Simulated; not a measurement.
B$_{2}$HIOZn, SMILES `I[B]1O[BH][Zn]1`. Total charge 0; spin multiplicity 1. I takes the def2 core potential.

Z-matrix (Å, degrees):
```
B
O 1 1.392
I 1 2.126 2 118.0
Zn 1 2.143 2 84.5 3 180.0
B 2 1.382 1 121.7 3 -180.0
H 5 1.195 2 118.5 1 180.0
```

List the harmonic frequencies (cm⁻¹, unscaled) at PBE0-D4/def2-TZVP. (An estimate is asked.)

The calculation gave: 117, 132, 232, 334, 374, 509, 686, 724, 928, 1104, 1145, 2635.

Is this a minimum?

Yes, all 12 modes are real.

Give the ideal-gas thermochemistry at 298.15 K and 1 bar (rigid rotor, harmonic oscillator; point group Cs, symmetry number 1).

Zero-point energy 53.4 kJ/mol; H(298) − E = 71.5 kJ/mol; entropy 349.1 J/(mol·K), of which translation 176.7, rotation 123.5, vibration 49.0; G(298) − E = -32.6 kJ/mol.

Wall-clock times of runs on this molecule (6 atoms): PBE0-D4/def2-TZVP relaxation, 29 s; PBE0-D4/def2-TZVP vibrational analysis, 91 s. They ran on 4 threads of Intel Xeon at 2.6 GHz. The hosts were shared, so the times are rough. The program was a development build.
